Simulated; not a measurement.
Q: These are the eigenvalues of the occupied orbitals of an atom or ion with whole-number occupations (hartree). Method: scalar-relativistic Kohn-Sham, PBE, spin-polarised, spherical densities, finite nucleus; Fermi nuclear charge, rms radius of each element as measured or else 0.836 A^(1/3) + 0.57 fm; computed with a radial shooting solver on a logarithmic mesh with Libxc functionals.

| orbital | eigenvalue |
|---|---|
| 1s down | -5793.353 |
| 1s up | -5793.353 |
| 2s up | -1138.457 |
| 2s down | -1138.456 |
| 2p up | -897.1208 |
| 2p down | -897.1200 |
| 3s up | -298.3301 |
| 3s down | -298.3300 |
| 3p up | -233.1080 |
| 3p down | -233.1080 |
| 3d up | -187.0259 |
| 3d down | -187.0255 |
| 4s up | -81.29124 |
| 4s down | -81.29066 |
| 4p up | -60.10518 |
| 4p down | -60.10466 |
| 4d up | -42.53942 |
| 4d down | -42.53877 |
| 4f up | -25.24253 |
| 4f down | -25.24198 |
| 5s up | -19.23852 |
| 5s down | -19.23714 |
| 5p up | -12.36098 |
| 5p down | -12.35998 |
| 5d up | -6.22454 |
| 5d down | -6.22367 |
| 6s up | -2.83472 |
| 6s down | -2.82427 |
| 6p up | -1.23441 |
| 6p down | -1.21099 |
| 5f up | -0.64103 |
| 5f down | -0.63509 |
| 7s up | -0.22753 |
| 7s down | -0.19260 |
| 6d up | -0.09206 |

Which element is it, and in what charge state? The configuration may be excited. Open shells, if any, are filled with parallel spins first.

A: Z = 104, rutherfordium, charge 0: Rf in [Rn] 5f14 6d2 7s2. The list shows which subshells hold electrons but not how many an open one holds; the 1s level, -5793.4 hartree, gives Z - s = 107.6 by -(Z - s)^2/2, which with screening and relativity narrows Z to a few neighbours, and the depths of the outer levels then fix element, charge and occupations together.

Time and hardware: the run behind this took 0.49 s of wall time on one thread (processor not recorded).
